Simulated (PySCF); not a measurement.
C$_{4}$H$_{6}$, charge -1, doublet (typed; the unrestricted solution is spin-contaminated), at a GFN2-xTB geometry (a state made from the parent by changing its charge; the spin is typed, not shown lowest) (in this run its highest filled SCF level lies above zero, so its values depend strongly on the basis, on diffuse functions most of all); CCSD/STO-3G (PySCF).

Starting point, a job that works:

Here is a job for PySCF.
```python
from pyscf import gto, scf, cc

mol = gto.M(
    atom='''
C     1.74964510    0.22896566   -0.67396051
C     0.66822905   -0.16799174    0.10203731
C    -0.66822905    0.16799174   -0.10203731
C    -1.74964510   -0.22896566    0.67396051
H     1.62345498    0.86305523   -1.54084171
H     2.76116123   -0.07893570   -0.44407030
H     0.88705675   -0.80805557    0.95869991
H    -0.88705675    0.80805557   -0.95869991
H    -2.76116123    0.07893570    0.44407030
H    -1.62345498   -0.86305523    1.54084171
''',
    basis='sto-3g',
    charge=-1,
    spin=1,
    verbose=5,
)

mf = scf.UHF(mol)
mf.kernel()

mycc = cc.CCSD(mf)
mycc.kernel()
print('E(CCSD) = %.10f' % mycc.e_tot)
```

It converges to -153.08295 Eh.

Edit:
```diff
     spin=1,
+    unit='Bohr',
 )
```

Question: What does the program do after this edit?

Answer: unit='Bohr' was typed over coordinates in ångström. The run ends without an error, but with the wrong result: -143.21253 Eh against -153.08295 Eh for the correct input (9.87 Eh). Signs: nuclear repulsion 194.39 Eh in place of 102.87 Eh; <S^2> 0.76 in place of 0.91.

Edit:
```diff
     charge=-1,
-    spin=1,
 )
```

Question: What does the program do after this edit?

Answer: spin was left out for an open shell. The program stops before any SCF cycle: `RuntimeError: Electron number 31 and spin 0 are not consistent`.

Edit:
```diff
     charge=-1,
-    spin=1,
+    spin=3,
 )
```

Question: What does the program do after this edit?

Answer: The spin was typed as 3, another state of the same parity. The run ends without an error, but with the wrong result: -152.85655 Eh against -153.08295 Eh for the correct input (142.1 kcal/mol). Signs: electrons (alpha, beta) 17, 14 in place of 16, 15; <S^2> 3.77 in place of 0.91.

Edit:
```diff
     atom='''
-C     1.74964510    0.22896566   -0.67396051
-C     0.66822905   -0.16799174    0.10203731
-C    -0.66822905    0.16799174   -0.10203731
-C    -1.74964510   -0.22896566    0.67396051
-H     1.62345498    0.86305523   -1.54084171
-H     2.76116123   -0.07893570   -0.44407030
-H     0.88705675   -0.80805557    0.95869991
-H    -0.88705675    0.80805557   -0.95869991
-H    -2.76116123    0.07893570    0.44407030
-H    -1.62345498   -0.86305523    1.54084171
+C     3.30635005    0.43268239   -1.27360078
+C     1.26276989   -0.31745838    0.19282257
+C    -1.26276989    0.31745838   -0.19282257
+C    -3.30635005   -0.43268239    1.27360078
+H     3.06788529    1.63093802   -2.91176883
+H     5.21783851   -0.14916685   -0.83917125
+H     1.67629431   -1.52700372    1.81168027
+H    -1.67629431    1.52700372   -1.81168027
+H    -5.21783851    0.14916685    0.83917125
+H    -3.06788529   -1.63093802    2.91176883
 ''',
```

Question: Predict the outcome of the edited job.

Answer: Coordinates in bohr were typed where the program reads ångström. The run doesn't converge: `UCCSD not converged`.
